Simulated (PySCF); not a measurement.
BFH₅NO₂Si. Atoms are numbered in the order given.

```xyz
11

Si     1.3751     0.2581     0.1701
F      2.5187    -0.9023     0.0818
N     -0.1260    -0.5623    -0.1141
B     -1.4039     0.0665    -0.1187
O     -2.5251    -0.6887    -0.3561
O     -1.4055     1.4244     0.1232
H      1.4547     0.8623     1.5245
H      1.6874     1.2707    -0.8709
H     -0.0940    -1.5618    -0.2918
H     -3.3580    -0.2062    -0.3473
H     -2.2633     1.8594     0.1240
```
Charge 0, spin multiplicity 1.

Coordinates come from a B3LYP-D3(BJ)/def2-SVP optimisation. The structure was generated by enumeration, and PubChem lists no compound with its InChIKey, so it may never have been made. Other conformers were not sampled.

Computed with PBE0/def2-TZVP (PySCF).

ESP charges are fitted to the potential on shells at 1.4 to 2.0 van der Waals radii. Atomic charges (e):

```tsv
atom	meta-Löwdin	ESP fit
Si1	1.07	0.55
F2	-0.52	-0.28
N3	-0.63	-0.64
B4	0.47	0.62
O5	-0.54	-0.68
O6	-0.55	-0.65
H7	-0.13	-0.07
H8	-0.13	-0.07
H9	0.26	0.37
H10	0.35	0.42
H11	0.35	0.42
```

Computed Mayer and Wiberg (Löwdin basis) orders of the bonds:
```
bond    Mayer  Wiberg
------  -----  ------
Si1–F2   1.06    1.67
Si1–N3   1.10    1.29
N3–B4    1.24    1.63
B4–O5    1.29    1.95
B4–O6    1.26    1.91
Si1–H7   0.94    0.94
Si1–H8   0.94    0.94
N3–H9    0.89    0.83
O5–H10   0.88    0.96
O6–H11   0.88    0.96
```
